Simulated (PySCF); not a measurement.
Si(H)(Cl)(Me)(OH) (CH5ClOSi), SMILES C[SiH](O)Cl. Heavy atoms are numbered as in [SiH:1]([CH3:2])([OH:3])[Cl:4]. Hydrogens are named by the atom that carries them.

Coordinates come from a PBE-D3(BJ)/def2-SVP optimisation. Other conformers were not sampled.

Calculation: PySCF with CAM-B3LYP/def2-TZVP.

ESP charges are fitted to the potential on shells at 1.4 to 2.0 van der Waals radii. Atomic charges (e), one atom of each kind:

```
atom       meta-Löwdin  ESP fit    IAO  Löwdin  Mulliken
---------  -----------  -------  -----  ------  --------
Si1 (SiH)         1.06     0.64   1.20   -0.12      0.58
C2 (CH3)         -0.61    -0.68  -0.75   -0.47     -0.48
O3 (OH)          -0.74        ?  -0.79   -0.14     -0.53
Cl4              -0.34    -0.23  -0.36    0.17     -0.27
H on Si1         -0.11        ?  -0.15   -0.03     -0.04
H on C2           0.13     0.20   0.16    0.13      0.14
H on O3           0.35        ?   0.36    0.19      0.32
```

Question: Some entries are withheld; supply them. (An estimate is asked for; the answer gives what the named calculation found.)

Answer: 
- O3 (OH), ESP fit: -0.65
- H on Si1, ESP fit: -0.06
- H on O3, ESP fit: 0.43

Question: Give the Mayer and Wiberg (Löwdin basis) orders of the bonds. (The exact figures need the calculation; the answer reports its results.)

Answer: 
```
bond     Mayer  Wiberg
-------  -----  ------
Si1–C2    0.99    1.23
Si1–O3    1.18    1.66
Si1–Cl4   1.13    1.74
```
